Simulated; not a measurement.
Reactions of `[NH2][In]([F])[Br]`.

Gas-phase electronic energies from the program, PBE0-D4/def2-TZVP geometries. CCSD(T)/CBS is the MP2 limit (def2-TZVPP, def2-QZVPP) plus CCSD(T) − MP2 in def2-TZVPP, frozen cores. This one scheme is used for every species, atoms too. DFT in def2-TZVPP. No spin–orbit coupling; open shells (•) take unrestricted orbitals. Spin–orbit coupling would lower the free atoms: a little for F. def2 core potentials past Kr. For Br, In outer-core shells are correlated without core-valence functions, so the limit isn't a true one: a few kJ/mol of doubt a bond, and 10 to 20 or more in all where bonds break to atoms. Scalar relativity is left out up to krypton. One conformer a species, not always the lowest.

```json
{"reaction": "`[NH2][In]([F])[Br]` + H₂O → `[NH2][In]([OH])[Br]` + H–F", "ωB97X-V (eV)": "0.33", "MP2/CBS(def2) (eV)": "0.22", "ωB97M-V (eV)": "0.32", "PBE-D4 (eV)": "0.30", "CCSD(T)/CBS(def2) (eV)": "0.26"}
{"reaction": "`[NH2][In]([F])[Br]` + HBr → `[F][In]([Br])[Br]` + NH₃", "ωB97X-V (eV)": "-1.18", "MP2/CBS(def2) (eV)": "-1.19", "ωB97M-V (eV)": "-1.19", "PBE-D4 (eV)": "-1.16", "CCSD(T)/CBS(def2) (eV)": "-1.18"}
{"reaction": "`[NH2][In]([F])[Br]` + CH₃OH → `C[O][In]([NH2])[F]` + HBr", "ωB97X-V (eV)": "1.16", "MP2/CBS(def2) (eV)": "1.17", "ωB97M-V (eV)": "1.19", "PBE-D4 (eV)": "1.12", "CCSD(T)/CBS(def2) (eV)": "1.15"}
{"reaction": "`[NH2][In]([F])[Br]` + H₂S → `[NH2][In]([SH])[Br]` + H–F", "ωB97X-V (eV)": "-0.29", "MP2/CBS(def2) (eV)": "-0.49", "ωB97M-V (eV)": "-0.34", "PBE-D4 (eV)": "-0.36", "CCSD(T)/CBS(def2) (eV)": "-0.41"}
{"reaction": "`[NH2][In]([F])[Br]` + H₂S → `[F][In]([SH])[Br]` + NH₃", "ωB97X-V (eV)": "-0.80", "MP2/CBS(def2) (eV)": "-0.83", "ωB97M-V (eV)": "-0.82", "PBE-D4 (eV)": "-0.85", "CCSD(T)/CBS(def2) (eV)": "-0.80"}
{"reaction": "`[NH2][In]([F])[Br]` + H–F → `[NH2][In]([F])[F]` + HBr", "ωB97X-V (eV)": "0.77", "MP2/CBS(def2) (eV)": "0.94", "ωB97M-V (eV)": "0.81", "PBE-D4 (eV)": "0.78", "CCSD(T)/CBS(def2) (eV)": "0.88"}
{"reaction": "`[NH2][In]([F])[Br]` + H₂S → `[NH2][In]([F])[SH]` + HBr", "ωB97X-V (eV)": "0.43", "MP2/CBS(def2) (eV)": "0.41", "ωB97M-V (eV)": "0.42", "PBE-D4 (eV)": "0.36", "CCSD(T)/CBS(def2) (eV)": "0.42"}
{"reaction": "`[NH2][In]([F])[Br]` + H–F → `[F][In]([F])[Br]` + NH₃", "ωB97X-V (eV)": "-0.39", "MP2/CBS(def2) (eV)": "-0.22", "ωB97M-V (eV)": "-0.36", "PBE-D4 (eV)": "-0.35", "CCSD(T)/CBS(def2) (eV)": "-0.27"}
{"reaction": "`[NH2][In]([F])[Br]` + H₂ → `[NH2][InH][Br]` + H–F", "ωB97X-V (eV)": "0.32", "MP2/CBS(def2) (eV)": "0.33", "ωB97M-V (eV)": "0.28", "PBE-D4 (eV)": "0.33", "CCSD(T)/CBS(def2) (eV)": "0.30"}
{"reaction": "`[NH2][In]([F])[Br]` → F• + `[NH2][In][Br]`•", "ωB97X-V (eV)": "4.86", "MP2/CBS(def2) (eV)": "5.27", "ωB97M-V (eV)": "4.78", "PBE-D4 (eV)": "4.76", "CCSD(T)/CBS(def2) (eV)": "4.93"}
```

Largest T1 diagnostic: 0.016, for `[NH2][In][Br]`•.

Wall-clock times of runs on species here (2 to 10 atoms): PBE-D4/def2-TZVPP single point (18 runs), 0.1 to 3.1 s each on 2 to 4 threads; B97M-V/def2-TZVPP single point (17 runs), 0.15 to 9.5 s each on 2 to 4 threads; CCSD(T)/def2-QZVPP single point (8 runs), 0.15 to 87 s each on 2 threads, plus one NVIDIA H100 GPU for one of the runs; wB97M-V/def2-TZVPP single point (18 runs), 0.15 to 13 s each on 2 to 4 threads; MP2/def2-QZVPP single point (10 runs), 4.7 to 19 s each on 2 to 4 threads, plus one NVIDIA H100 GPU for 2 of the runs; PBE0-D4/def2-TZVP vibrational analysis (17 runs), 0.15 s to 2 min each on 2 to 4 threads, plus one NVIDIA H100 GPU for 2 of the runs. They ran on various AMD EPYC and Arm Neoverse processors (where recorded). Some hosts and some GPUs were shared, and the program was a development build.
